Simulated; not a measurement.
Species: HOS, SMILES `[O+]S` (charge 1, multiplicity 3).

Give a relaxed geometry from B3LYP-D3(BJ)/def2-TZVP.

Several could match; the one computed here: the end point of this relaxation (other conformers can exist; outside a Z-matrix the atoms follow the SMILES, hydrogens last).
Bond lengths (Å): O1–S2 1.526, S2–H3 1.390. Bond angles (°): O1–S2–H3 96.4.
